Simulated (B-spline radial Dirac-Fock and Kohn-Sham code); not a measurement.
Electron momentum distribution of Ds³⁴⁺: Compton profiles

System: the Ds³⁴⁺ ion, configuration 1s2 2s2 2p6 3s2 3p6 3d10 4s2 4p6 4d10 4f14 5s2 5p6 5d8 (predicted ground configuration).

Input file task.json (cfg lists n, l and occupation; rrms is the nuclear radius in fm):

```json
{"items": [{
  "Z": 110,
  "q": 34,
  "cfg": [[1, 0, 2], [2, 0, 2], [2, 1, 6], [3, 0, 2], [3, 1, 6], [3, 2, 10], [4, 0, 2], [4, 1, 6], [4, 2, 10], [4, 3, 14], [5, 0, 2], [5, 1, 6], [5, 2, 8]],
  "A": 282,
  "rrms": 6.0522,
  "do": ["scatter"],
  "s": [0.0, 0.09, 0.1, 0.13, 0.15, 0.19, 0.22, 0.27, 0.33, 0.4, 0.48, 0.58, 0.7, 0.85, 1.03, 1.25, 1.51, 1.82, 2.2, 2.67, 3.23, 3.9, 4.72],
  "pz": [0, 0.1, 0.14, 0.19, 0.27, 0.38, 0.53, 0.74, 1.0, 1.4, 2.0, 2.8, 3.9, 5.5, 7.6, 11.0, 15.0, 21.0, 29.0, 40.0, 56.0],
  "hv_scatter": [1000, 5000, 8047.8, 17479.3, 20000, 30000, 50000, 1000000]
}]}
```

Command: `python xray_run.py task.json out`

Method: the impulse approximation on Dirac-Fock orbitals of the configuration average with a finite nucleus. Computed with a B-spline atomic structure program. pz is in atomic units of momentum; subshell profiles are per electron, for a selection of subshells; open shells are spread over both j values by their weights.

```
  pz  J total   J 3p1/2   J 4d5/2   J 5s1/2   J 5d5/2
   0    3.635    0.0253    0.0455     0.150    0.0871
0.53    3.622    0.0253    0.0455     0.144    0.0871
0.74    3.609    0.0253    0.0455     0.139    0.0871
   1    3.586    0.0253    0.0455     0.131    0.0871
 1.4    3.536    0.0253    0.0455     0.115    0.0870
   2    3.422    0.0253    0.0455    0.0882    0.0861
 2.8    3.194    0.0253    0.0454    0.0550    0.0816
 3.9    2.773    0.0252    0.0448    0.0280    0.0657
 5.5    2.166    0.0249    0.0421    0.0204    0.0322
 7.6    1.663    0.0240    0.0339    0.0168   0.00911
  11    1.136    0.0210    0.0161   0.00443   0.00653
  15   0.6929    0.0156   0.00456   0.00296   0.00266
  21   0.3711   0.00766   0.00217   0.00118  0.000614
  29   0.1881   0.00220   0.00173  0.000294  0.000523
  40  0.08763  0.000868  0.000633  0.000227  0.000210
  56  0.03621  0.000787  0.000109  4.96e-05  3.68e-05
```

J(0) = 3.635. The 5p3/2 subshell gives the largest part, 12 %.

Mean momentum ⟨p⟩ by subshell (a.u.): 1s1/2 167, 2s1/2 58.9, 2p1/2 75.1, 2p3/2 51.2, 3s1/2 27.7, 3p1/2 32.9, 3p3/2 25.8, 3d3/2 30.9, 3d5/2 29.2, 4s1/2 15.0, 4p1/2 16.9, 4p3/2 14.1, 4d3/2 16.0, 4d5/2 15.3, 4f5/2 17.2, 4f7/2 16.8, 5s1/2 8.51, 5p1/2 9.28, 5p3/2 8.16, 5d3/2 8.84, 5d5/2 8.56.
